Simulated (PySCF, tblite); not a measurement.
Isomers of C5H9ClOSi2, one GFN2-xTB conformer each. Single-point energies are computed at PBE0/pcSseg-1 (PySCF, gas phase, no added dispersion term), electronic only.

Task: Rank them by PBE0/pcSseg-1 energy, lowest first (kcal/mol).
A. `[O:1]=[CH:2][C:3]#[C:4][C@:5]([SiH3:6])([Cl:7])[CH2:8][SiH3:9]` with C4–C5–C8–Si9 -58°
B. `[SiH3:1][C@H:2]([Cl:3])[SiH2:4][c:5]1[cH:6][cH:7][cH:8][o:9]1` with Si1–C2–Si4–C5 -60°, C2–Si4–C5–C6 148°
C. `[OH:1][Si@H:2]1[CH:3]=[CH:4][Si@@H:5]([CH2:6][Cl:7])[CH:8]=[CH:9]1` with H–O1–Si2–C3 -60°, C4–Si5–C6–Cl7 59°, O1–Si2–C3–C4 100°, C3–C4–Si5–C6 -99°, C4–Si5–C8–C9 -19°, O1–Si2–C9–C8 -100°
D. `[CH2:1]=[CH:2][CH2:3][Si@@H:4]1[C:5](=[O:6])[SiH2:7][C@H:8]1[Cl:9]` with C1–C2–C3–Si4 106°, C2–C3–Si4–C5 44°, C3–Si4–C5–O6 82°, Si4–C5–Si7–C8 -9°, C5–Si7–C8–Cl9 -106°, C3–Si4–C8–Si7 100°
E. `[SiH3:1][CH2:2][O:3][Si:4]1([Cl:5])[CH:6]=[CH:7][CH:8]=[CH:9]1` with Si1–C2–O3–Si4 180°, C2–O3–Si4–Cl5 180°
F. `[CH2:1]=[CH:2][Si@@H:3]1[O:4][Si@:5]([CH3:6])([Cl:7])[C:8]1=[CH2:9]` with C1–C2–Si3–O4 -150°
G. `[Cl:1][CH2:2][C:3]#[C:4][C@@H:5]1[CH2:6][SiH2:7][O:8][SiH2:9]1` with C4–C5–C6–Si7 -157°, C5–C6–Si7–O8 24°, C6–Si7–O8–Si9 -6°, Si7–O8–Si9–C5 -10°
H. `[CH:1]#[C:2]/[C:3](=[CH:4]/[SiH2:5][O:6][CH3:7])[SiH2:8][Cl:9]` with C3–C4–Si5–O6 1°, C4–Si5–O6–C7 180°, C2–C3–Si8–Cl9 -1°

Result: F (0.0), E (38.3), C (46.3), G (54.7), H (74.7), B (77.1), D (96.9), A (125.2).

As drawn, the lowest has a four-membered ring, an Si–O bond and a C=C bond outside aromatic rings, which the highest lacks; the highest has a C=O bond and a C≡C bond, which the lowest lacks. Neighbours under 2.5 kcal/mol apart (C#C/C(=C/[SiH2]OC)[SiH2]Cl and [SiH3][C@H](Cl)[SiH2]c1ccco1) can change places with a better method, another conformer or zero-point energy. GFN2-xTB itself gives, in the same order: 11.4, 16.8, 51.6, 0.0, 29.1, 39.2, 94.4, 77.4. GFN2-xTB puts ClCC#C[C@@H]1C[SiH2]O[SiH2]1 lowest instead; measured from each level's own lowest isomer, the values differ by up to 54.7 kcal/mol (ClCC#C[C@@H]1C[SiH2]O[SiH2]1: 0.0 against 54.7).

Task: Which frontier levels, dipoles and rotational constants go with these structures?

Result: 
| SMILES | HOMO (eV, PBE0/pcSseg-1) | LUMO (eV) | dipole (D) | A, B, C (MHz) |
| --- | --- | --- | --- | --- |
| C=C[Si@@H]1O[Si@](C)(Cl)C1=C | -7.46 | -1.09 | 2.45 | 1566, 647.9, 605.8 |
| [SiH3]CO[Si]1(Cl)C=CC=C1 | -6.96 | -2.06 | 2.83 | 1397, 630.3, 497.9 |
| O[Si@H]1C=C[Si@@H](CCl)C=C1 | -7.68 | -1.45 | 2.86 | 1274, 889.2, 735.7 |
| ClCC#C[C@@H]1C[SiH2]O[SiH2]1 | -7.36 | -0.26 | 2.73 | 2587, 371.4, 338.5 |
| C#C/C(=C/[SiH2]OC)[SiH2]Cl | -7.25 | -1.66 | 3.73 | 1488, 646.0, 456.7 |
| [SiH3][C@H](Cl)[SiH2]c1ccco1 | -6.91 | -0.49 | 2.74 | 2043, 532.3, 467.9 |
| C=CC[Si@@H]1C(=O)[SiH2][C@H]1Cl | -6.26 | -2.22 | 2.63 | 1158, 761.0, 646.4 |
| O=CC#C[C@]([SiH3])(Cl)C[SiH3] | -8.02 | -2.13 | 2.58 | 993.0, 651.6, 504.2 |

Task: What happens when harmonic zero-point energies from GFN2-xTB frequencies are added?

Result: 
```
                         SMILES  ZPE (kcal/mol)  electronic (kcal/mol)  with ZPE (kcal/mol)
   C=C[Si@@H]1O[Si@](C)(Cl)C1=C            78.2                    0.0                  0.0
       [SiH3]CO[Si]1(Cl)C=CC=C1            76.0                   38.3                 36.1
    O[Si@H]1C=C[Si@@H](CCl)C=C1            76.7                   46.3                 44.8
   ClCC#C[C@@H]1C[SiH2]O[SiH2]1            75.1                   54.7                 51.5
     C#C/C(=C/[SiH2]OC)[SiH2]Cl            73.0                   74.7                 69.4
   [SiH3][C@H](Cl)[SiH2]c1ccco1            73.1                   77.1                 72.0
C=CC[Si@@H]1C(=O)[SiH2][C@H]1Cl            74.9                   96.9                 93.5
  O=CC#C[C@]([SiH3])(Cl)C[SiH3]            69.3                  125.2                116.3
```

The zero-point energies span 8.9 kcal/mol. The order is unchanged.

Wall times with 18 atoms in the input: PBE0/pcSseg-1 NMR shielding in PySCF (8 runs), 64 s to 2.5 min each. They ran on one thread of various Arm Neoverse and Intel Xeon processors. The hosts were shared with other jobs.
